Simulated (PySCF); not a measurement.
Molfile (atoms numbered from 1):
```
C5H6O2S2
     RDKit          3D

 15 15  0  0  0  0  0  0  0  0999 V2000
   -2.1060    0.6652    0.2783 C   0  0  0  0  0  0  0  0  0  0  0  0
   -1.2249   -0.7865   -0.3671 S   0  0  0  0  0  6  0  0  0  0  0  0
   -1.5916   -1.9316    0.4185 O   0  0  0  0  0  0  0  0  0  0  0  0
   -1.4131   -0.8402   -1.7896 O   0  0  0  0  0  0  0  0  0  0  0  0
    0.4796   -0.3928   -0.0280 C   0  0  0  0  0  0  0  0  0  0  0  0
    1.2626    0.4544   -0.8438 C   0  0  0  0  0  0  0  0  0  0  0  0
    2.5165    0.6140   -0.3509 C   0  0  0  0  0  0  0  0  0  0  0  0
    2.7546   -0.2697    1.1076 S   0  0  0  0  0  0  0  0  0  0  0  0
    1.1461   -0.8592    1.0581 C   0  0  0  0  0  0  0  0  0  0  0  0
   -3.1646    0.5105    0.1112 H   0  0  0  0  0  0  0  0  0  0  0  0
   -1.8941    0.7409    1.3369 H   0  0  0  0  0  0  0  0  0  0  0  0
   -1.7600    1.5386   -0.2589 H   0  0  0  0  0  0  0  0  0  0  0  0
    0.8947    0.8927   -1.7524 H   0  0  0  0  0  0  0  0  0  0  0  0
    3.3225    1.1945   -0.7531 H   0  0  0  0  0  0  0  0  0  0  0  0
    0.7733   -1.5228    1.8114 H   0  0  0  0  0  0  0  0  0  0  0  0
  1  2  1  0
  2  3  2  0
  2  4  2  0
  2  5  1  0
  5  6  1  0
  6  7  2  0
  7  8  1  0
  8  9  1  0
  9  5  2  0
  1 10  1  0
  1 11  1  0
  1 12  1  0
  6 13  1  0
  7 14  1  0
  9 15  1  0
M  END
```

Geometry: GFN2-xTB; GIAO shifts from PySCF, gas phase, non-relativistic, averaged over equivalent atoms.

At PBE0/pcSseg-0 (101 basis functions, 13 s wall time on 1 thread of an Arm Neoverse V1, shared host):
```json
{"atoms": "C5", "δ (ppm)": "153.8"}
{"atoms": "C9", "δ (ppm)": "149.7"}
{"atoms": "C7", "δ (ppm)": "146.2"}
{"atoms": "C6", "δ (ppm)": "134.0"}
{"atoms": "C1", "δ (ppm)": "59.3"}
{"atoms": "O3/O4", "δ (ppm)": "222.0"}
{"atoms": "H15", "δ (ppm)": "7.63"}
{"atoms": "H13", "δ (ppm)": "7.26"}
{"atoms": "H14", "δ (ppm)": "7.07"}
{"atoms": "H10/H11/H12", "δ (ppm)": "3.22"}
```

Chemical shifts δ = σref − σ; TMS for 13C (195.82 ppm) and 1H (33.29 ppm); H2O for 17O (340.61 ppm), all at this level.

Estimate the result of repeating the calculation with BHandHLYP/6-31++G**.

Answers


| atoms | δ at BHandHLYP/6-31++G** | change |
| --- | --- | --- |
| C5 | 141.9 | -11.9 |
| C9 | 136.3 | -13.4 |
| C7 | 129.9 | -16.3 |
| C6 | 121.5 | -12.5 |
| C1 | 47.5 | -11.8 |
| O3/O4 | 172.5 | -49.5 |
| H15 | 8.18 | +0.55 |
| H13 | 7.63 | +0.37 |
| H14 | 7.45 | +0.38 |
| H10/H11/H12 | 2.61 | -0.61 |

Scale: 13C (σ = 198.26 ppm), 1H (σ = 32.05 ppm) vs TMS; 17O (σ = 337.08 ppm) vs H2O (reference shieldings calculated alike).

The largest change is at O3/O4 (S=O oxygen). Cost: 206 basis functions, 48 s wall time on 1 thread of an Arm Neoverse V1, shared host. The order of the carbon signals is the same at both levels.

Experimental scales use liquid or dissolved standards, which lie at an offset from isolated H2O (liquid H2O: subtract about 36 ppm).
